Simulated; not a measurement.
An input meant for (BeSe)2 ring (Be2Se2) (charge 0, singlet; with a point charge).

```yaml
crystal:
  periodic: [false, false, false]
  atoms:
    - {symbol: Be, position_ang: [-0.638960, -0.409033, 0.656254]}
    - {symbol: Se, position_ang: [0.880975, 0.790274, 1.350151]}
    - {symbol: Be, position_ang: [0.638966, 0.409023, -0.656260]}
    - {symbol: Se, position_ang: [-0.880982, -0.790274, -1.350155]}
basis:
  gaussian: {orbitals: def2-TZVP, point_charges: [{charge: 2.00, position_ang: [5.358, -0.484, -0.385]}]}
total_charge: 3
magnetization: {spin_polarized: true, initial_magnetization: 1}
hamiltonian: {xc: {name: wB97M-V}}
scf: {omitted_lower_state_checks: [starts]}
output: {forces: true}
```

```sh
$ dft run in.yaml --threads 4 --pin off --events-out ev --progress --plain --max-ram 3916MiB
```

Shortened log:

```
Functional definition: wB97M-V
958 factors; integrals over basis functions are off by at most 6.3e-4 eV
247 factors; integrals over basis functions are off by at most 1.3e-5 eV
mean field evaluation 1: about -131430.8618 eV, gradient 2.7e1 eV
mean field evaluation 2: about -131422.7425 eV, gradient 4.4e1 eV
mean field evaluation 4: about -131435.5631 eV, gradient 2.8e0 eV
mean field evaluation 8: about -131435.5957 eV, gradient 7.7e-1 eV
mean field evaluation 16: about -131436.5478 eV, gradient 4.6e-2 eV
mean field evaluation 32: about -131436.5510 eV, gradient 3.8e-6 eV
mean field -131436.55097651 eV, -4830.2041574928 hartree, gradient 8.2e-8 eV, S^2 1.009925; 0 other end points of the search recorded, 0 dependent functions left out
reference -131436.55102823 eV, -4830.2041593932 hartree; 37, 36 occupied and 97, 98 virtual orbitals, 958 factors
Total energy: -131436.55102823 eV, -4830.2041593932 hartree
Atom 0 at    -0.638960    -0.409033     0.656254 Å, force    -2.626602    -1.062397     3.402468 eV/Å
Atom 1 at     0.880975     0.790274     1.350151 Å, force     0.724102     1.124851     1.728947 eV/Å
Atom 2 at     0.638966     0.409023    -0.656260 Å, force     1.883473     2.214476    -1.524697 eV/Å
Atom 3 at    -0.880982    -0.790274    -1.350155 Å, force    -2.504584    -1.969855    -3.426485 eV/Å
Dipole moment:    -0.651056    -0.205270    -0.308041 e Å
Checks for a lower state left out: starts
```

In this input the charge is far from what the species holds (3 typed, 0 meant). Self-consistency was reached. The result belongs to that input, not to the species as meant.

The charge 3 doublet is spin-contaminated (final ⟨S²⟩ up to 1.01, 0.75 for a pure state).

The run behind this (4 atoms in its input) took 40 s (wall time) on 4 threads of Arm Neoverse V1. The host was shared, so the time is rough. The program was a development build.
